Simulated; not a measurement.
**Nudged elastic band run: F₃GeH₂**

The input (input.yaml):

```yaml
crystal:
  periodic: [false, false, false]
  atoms:
    - { symbol: Ge, position_ang: [0.000347, 0.0, -0.004666] }
    - { symbol: H, position_ang: [0.000206, 0.0, 1.521049] }
    - { symbol: F, position_ang: [1.580795, 0.0, -0.660085] }
    - { symbol: F, position_ang: [-0.789804, 1.368704, -0.660219] }
    - { symbol: F, position_ang: [-0.789804, -1.368704, -0.660219] }
    - { symbol: H, position_ang: [-0.000139, 0.0, 3.345941] }
magnetization:
  spin_polarized: true
  initial_magnetization: 1
basis:
  gaussian: { orbitals: def2-SVP }
hamiltonian:
  xc: r2scanh
  dispersion: d4
neb:
  order_check: false
  images: 7
  f_tol: 0.03
  max_iterations: 60
  final_atoms:
    - { symbol: Ge, position_ang: [-0.00342117, 0.0, -0.38092613] }
    - { symbol: H, position_ang: [-0.01169591, 0.0, 2.81674758] }
    - { symbol: F, position_ang: [1.59350772, 0.0, -1.03155549] }
    - { symbol: F, position_ang: [-0.79504111, 1.379115, -1.04796913] }
    - { symbol: F, position_ang: [-0.79504111, -1.379115, -1.04796913] }
    - { symbol: H, position_ang: [0.01329257, 0.0, 3.57347329] }
  initial_path:
    images:
      - { positions_ang: [[0.000347, 0.0, -0.004666], [0.000206, 0.0, 1.521049], [1.580795, 0.0, -0.660085], [-0.789804, 1.368704, -0.660219], [-0.789804, -1.368704, -0.660219], [-0.000139, 0.0, 3.345941]] }
      - { positions_ang: [[0.000259, 0.0, -0.00349946], [0.0001581, 0.0, 1.59078679], [1.58164349, 0.0, -0.63491798], [-0.79018076, 1.369253, -0.63501207], [-0.79018076, -1.369253, -0.63501207], [-9.806e-05, 0.0, 3.19945579]] }
      - { positions_ang: [[0.00017099, 0.0, -0.00233292], [0.0001102, 0.0, 1.66052458], [1.58249197, 0.0, -0.60975096], [-0.79055753, 1.369802, -0.60980515], [-0.79055753, -1.369802, -0.60980515], [-5.712e-05, 0.0, 3.05297058]] }
      - { positions_ang: [[8.299e-05, 0.0, -0.00116637], [6.231e-05, 0.0, 1.73026238], [1.58334046, 0.0, -0.58458394], [-0.79093429, 1.370351, -0.58459822], [-0.79093429, -1.370351, -0.58459822], [-1.617e-05, 0.0, 2.90648538]] }
      - { positions_ang: [[-5.02e-06, 0.0, 1.7e-07], [1.441e-05, 0.0, 1.80000017], [1.58418895, 0.0, -0.55941693], [-0.79131105, 1.3709, -0.55939129], [-0.79131105, -1.3709, -0.55939129], [2.477e-05, 0.0, 2.76000017]] }
      - { positions_ang: [[-0.00085906, 0.0, -0.09523141], [-0.00291317, 0.0, 2.05418702], [1.58651864, 0.0, -0.67745157], [-0.79224357, 1.37295375, -0.68153575], [-0.79224357, -1.37295375, -0.68153575], [0.00334172, 0.0, 2.96336845]] }
      - { positions_ang: [[-0.00171309, 0.0, -0.19046298], [-0.00584075, 0.0, 2.30837388], [1.58884833, 0.0, -0.79548621], [-0.79317608, 1.3750075, -0.80368021], [-0.79317608, -1.3750075, -0.80368021], [0.00665867, 0.0, 3.16673673]] }
      - { positions_ang: [[-0.00256713, 0.0, -0.28569456], [-0.00876833, 0.0, 2.56256073], [1.59117803, 0.0, -0.91352085], [-0.79410859, 1.37706125, -0.92582467], [-0.79410859, -1.37706125, -0.92582467], [0.00997562, 0.0, 3.37010501]] }
      - { positions_ang: [[-0.00342117, 0.0, -0.38092613], [-0.01169591, 0.0, 2.81674758], [1.59350772, 0.0, -1.03155549], [-0.79504111, 1.379115, -1.04796913], [-0.79504111, -1.379115, -1.04796913], [0.01329257, 0.0, 3.57347329]] }
```

Command:

```bash
$ dft run input.yaml --threads 4 --pin off --max-ram 5120MiB --backend cpu --events-out ev --progress --plain --runs-dir out
```

Output, in part (warnings, iteration lines, the closing report on the highest movable image, with atoms numbered from 0):

```
NEB end point (image 0): max|allowed force component| = 2.277e-2 eV/Å (the criterion of neb.relax_end_points is 1.000e-2)
NEB end point (image 8): max|allowed force component| = 6.144e-3 eV/Å (the criterion of neb.relax_end_points is 1.000e-2)
NEB iter   1: max|band force component| = 2.547e0 eV/Å  barrier→ = 0.0574 eV  barrier← = 0.7751 eV  Δτ_max = 0.2000 Å  (264 SCF iters)
NEB iter   2: max|band force component| = 1.631e0 eV/Å  barrier→ = 0.0000 eV  barrier← = 0.7177 eV  Δτ_max = 0.1996 Å  (226 SCF iters)
NEB iter   3: max|band force component| = 9.240e0 eV/Å  barrier→ = 0.0691 eV  barrier← = 0.7868 eV  Δτ_max = 0.0997 Å  (223 SCF iters)
NEB iter   4: max|band force component| = 8.462e-1 eV/Å  barrier→ = 0.0000 eV  barrier← = 0.7177 eV  Δτ_max = 0.1055 Å  (221 SCF iters)
NEB iter   5: max|band force component| = 3.819e-1 eV/Å  barrier→ = -0.0110 eV  barrier← = 0.7067 eV  CI = image 1  Δτ_max = 0.0683 Å  (207 SCF iters)
NEB iter   6: max|band force component| = 2.424e-1 eV/Å  barrier→ = -0.0055 eV  barrier← = 0.7122 eV  CI = image 1  Δτ_max = 0.0627 Å  (207 SCF iters)
NEB iter   7: max|band force component| = 4.367e-1 eV/Å  barrier→ = -0.0030 eV  barrier← = 0.7147 eV  CI = image 1  Δτ_max = 0.0313 Å  (208 SCF iters)
NEB iter   8: max|band force component| = 7.039e-2 eV/Å  barrier→ = -0.0020 eV  barrier← = 0.7157 eV  CI = image 1  Δτ_max = 0.0262 Å  (195 SCF iters)
NEB iter   9: max|band force component| = 2.624e-2 eV/Å  barrier→ = -0.0014 eV  barrier← = 0.7163 eV  CI = image 1  Δτ_max = 0.0000 Å  (393 SCF iters)
Total energy: -64683.77689633 eV, -2377.0849567015 hartree
Atom 0 at     0.000381     0.000000     0.009069 Å, force     0.000000    -0.000000    -0.004646 eV/Å
Atom 1 at     0.000325    -0.000000     1.540373 Å, force    -0.000022    -0.000000     0.029154 eV/Å
Atom 2 at     1.581149    -0.000000    -0.645939 Å, force     0.000652     0.000000    -0.001536 eV/Å
Atom 3 at    -0.789987     1.369014    -0.645930 Å, force    -0.000322     0.000535    -0.001533 eV/Å
Atom 4 at    -0.789987    -1.369014    -0.645930 Å, force    -0.000322    -0.000535    -0.001533 eV/Å
Atom 5 at    -0.000281    -0.000000     3.270159 Å, force     0.000014     0.000000    -0.019906 eV/Å
Dipole moment:    -0.000006    -0.000000     0.520704 e Å
```

The forces met the threshold. The highest image is an end point: on this band no image between the ends rises above it. A vibrational analysis next to that end finds imaginary modes (211i cm⁻¹), so it isn't a minimum.

Final band (atoms are numbered from 1 in the order of the input):

```tsv
image	path coordinate (Å)	energy (eV)	Ge1–H2 (Å)	H2–H6 (Å)
0	0.00	0.000	1.53	1.82
1	0.08	-0.001	1.53	1.73
2	0.38	-0.026	1.59	1.36
3	0.68	-0.324	1.84	0.94
4	0.98	-0.597	2.17	0.78
5	1.28	-0.667	2.43	0.76
6	1.58	-0.700	2.68	0.76
7	1.88	-0.714	2.94	0.76
8	2.18	-0.718	3.20	0.76
```

The run took 3 min on 4 threads of Intel(R) Xeon(R) Platinum 8488C (Sapphire Rapids) (shared host), peak memory 0.34 GiB.
